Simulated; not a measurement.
Reaction (formal exchange of groups at the Si–S bond): `CS[SiH2]I` + `CBO` → `CB(O)[SiH2]I` + CH₃SH

Gas-phase electronic energies from the program, PBE0-D4/def2-TZVP geometries. CBS: MP2 limit from def2 TZ/QZ plus the TZ coupled-cluster correction, frozen cores. This one scheme is used for every species. DFT in def2-TZVPP. B3LYP here is the variant with VWN-RPA as its local correlation; programs differ in this. def2 core potentials past Kr. For I outer-core shells are correlated without core-valence functions, which leaves a few kJ/mol of doubt a bond. One conformer a species, not always the lowest.

`CS[SiH2]I`:

```xyz
9

C    -1.160    0.221   -0.991
S    -0.225    1.355    0.075
Si    0.987   -0.032    1.103
I     2.499   -1.252   -0.392
H    -1.852    0.836   -1.565
H    -1.726   -0.497   -0.398
H    -0.491   -0.301   -1.675
H     1.797    0.743    2.068
H     0.173   -1.074    1.774
```

`CBO`:

Cartesian coordinates in Å:
```
C -0.884 0.448 0.174
B 0.369 -0.395 -0.211
O 1.594 -0.004 0.222
H -0.648 1.320 0.788
H -1.608 -0.175 0.711
H -1.405 0.785 -0.729
H 0.282 -1.391 -0.887
H 2.299 -0.588 -0.067
```

`CB(O)[SiH2]I`:

```xyz
11

C     1.127    0.615   -1.047
B    -0.181    0.535   -0.201
O    -1.169    1.432   -0.443
Si   -0.438   -0.918    1.207
I    -0.981   -2.966   -0.046
H     1.076    1.373   -1.832
H     1.356   -0.353   -1.504
H     1.981    0.843   -0.399
H    -1.948    1.334    0.111
H    -1.587   -0.674    2.125
H     0.763   -1.223    2.028
```

CH₃SH:

```xyz
6

C    -0.444    0.190   -0.090
S     1.202   -0.410   -0.530
H    -1.051   -0.597    0.356
H    -0.913    0.502   -1.023
H    -0.391    1.050    0.577
H     1.597   -0.735    0.710
```

(1) Is it downhill or uphill in electronic energy at CCSD(T)/CBS, and by how much? (Estimate.)

(2) What do these levels give: PBE-D4, r2SCAN-D4, B3LYP-D4, B2PLYP, PBE, r2SCAN, PBE0, B3LYP, HF/def2-TZVPP, MP2/def2-TZVPP, CCSD/def2-TZVPP, MP2/CBS(def2)? (An estimate is asked.)

Largest T1 diagnostic among the species: 0.012.

## Answers

(1) Computed: Uphill: ΔE = +19.7 kcal/mol.

(2) The program gave: PBE-D4 17.8, r2SCAN-D4 19.3, B3LYP-D4 19.1, B2PLYP 19.6, PBE 17.5, r2SCAN 19.3, PBE0 18.2, B3LYP 18.6, HF/def2-TZVPP 19.9, MP2/def2-TZVPP 21.2, CCSD/def2-TZVPP 18.4, MP2/CBS(def2) 22.4 kcal/mol.

From PBE to PBE0 (25 % exact exchange), in def2-TZVPP and without D4, ΔE moves by +0.8 kcal/mol.

Wall-clock times of runs on species here (6 to 11 atoms): PBE-D4/def2-TZVPP single point (4 runs), 0.4 to 2.5 s each; PBE0-D4/def2-TZVPP single point (4 runs), 0.35 to 3.2 s each; r2SCAN-D4/def2-TZVPP single point (4 runs), 0.65 to 4.3 s each; PBE0-D4/def2-TZVP relaxation (4 runs), 2.7 to 38 s each; PBE0-D4/def2-TZVP vibrational analysis (3 runs), 7.5 s to 2.2 min each; CCSD(T)/def2-TZVPP single point (4 runs), 1.4 s to 2.2 min each. They ran on 2 to 4 threads of Intel Xeon 6975P-C or Intel Xeon Platinum 8559C (where recorded). Some hosts were shared with other jobs. The program was a development build.
